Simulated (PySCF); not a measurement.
From one molecule to another.

First species: [Ti(OCHMe2)Cl3], C₃H₇Cl₃OTi (singlet state).
SMILES: `CC(C)[O][Ti]([Cl])([Cl])[Cl]`

Second species: CH₄BF₃GeO₂.
SMILES: `F[C](F)(F)[GeH2][B](O)O`

Levels: CAM-B3LYP/def2-SVPD for dipole moment, HOMO energy, LUMO energy, HOMO–LUMO gap, static isotropic polarisability and electronic spatial extent ⟨r²⟩ about the centre of nuclear charge; TDDFT CAM-B3LYP/def2-SVPD for lowest singlet excitation; TDA CAM-B3LYP/def2-SVPD for lowest triplet excitation (Tamm–Dancoff); ΔSCF CAM-B3LYP/def2-SVPD for vertical ionisation energy; PBE0-D3(BJ)/def2-SVP for rotational constant A and rotational constant C. Geometries: PBE0-D3(BJ)/def2-SVP. All species are isolated and taken at one optimised geometry, non-relativistic unless stated. Electronic properties by PySCF.

Dipoles, sizes and rotational constants follow the conformer. The torsions of the flexible species, by atom-mapped SMILES:
- `[CH3:1][CH:2]([CH3:3])[O:4][Ti:5]([Cl:6])([Cl:7])[Cl:8]`: C1–C2–O4–Ti5 -87°, C2–O4–Ti5–Cl6 41°
- `[OH:1][B:2]([OH:3])[GeH2:4][C:5]([F:6])([F:7])[F:8]`: O1–B2–Ge4–C5 24°, B2–Ge4–C5–F6 -163°, H–O1–B2–O3 179°, H–O3–B2–O1 0°

Values for the first species:

```
Dipole moment                                                     : 4.17 D
HOMO energy                                                       : -10.39 eV
LUMO energy                                                       : -2.03 eV
HOMO–LUMO gap                                                     : 8.36 eV
Lowest singlet excitation                                         : 4.59 eV
Lowest triplet excitation (Tamm–Dancoff)                          : 4.39 eV
Static isotropic polarisability                                   : 121.2 au
Vertical ionisation energy                                        : 11.08 eV
Electronic spatial extent ⟨r²⟩ about the centre of nuclear charge : 2186 bohr²
Rotational constant A                                             : 1.014 GHz
Rotational constant C                                             : 0.604 GHz
```

Q: Estimate the same properties for the second species, and the change in each.

A: 
```tsv
property	first	second	second less first
dipole moment	4.17 D	1.80 D	-2.37 D
HOMO energy	-10.39 eV	-10.08 eV	+0.31 eV
LUMO energy	-2.03 eV	0.47 eV	+2.50 eV
HOMO–LUMO gap	8.36 eV	10.55 eV	+2.19 eV
lowest singlet excitation	4.59 eV	6.95 eV	+2.36 eV
lowest triplet excitation (Tamm–Dancoff)	4.39 eV	5.95 eV	+1.56 eV
static isotropic polarisability	121.2 au	67.7 au	-53.5 au
vertical ionisation energy	11.08 eV	10.97 eV	-0.11 eV
electronic spatial extent ⟨r²⟩ about the centre of nuclear charge	2186 bohr²	1357 bohr²	-829 bohr²
rotational constant A	1.014 GHz	2.265 GHz	+1.251 GHz
rotational constant C	0.604 GHz	0.797 GHz	+0.193 GHz
```

On the first: The polarisability is 17.96 Å³ as a volume (1 au = 0.148185 Å³), or 1.14 au for each of the 106 electrons.

On the second: The vertical singlet–triplet gap S1 − T1 is 1.00 eV (TDDFT singlet less Tamm–Dancoff triplet; S1: HOMO→LUMO+1, weight 0.76; T1: HOMO→LUMO+1, weight 0.75). A dipole of 1.80 D is allowed in C1, and pure rotational transitions are dipole-allowed. The calculation is non-relativistic and has no spin–orbit coupling, an omission that weighs most on germanium.

Wall time of the runs with 12 to 15 atoms in the input: PBE0-D3(BJ)/def2-SVP geometry optimisation (2 runs), 7.5 to 8.1 min each; TDDFT CAM-B3LYP/def2-SVPD (2 runs), 8.2 to 9.2 min each. They ran on one thread of Intel Xeon at 2.5 GHz (where recorded). Each time covers all that its run computed. Some hosts were shared with other jobs.
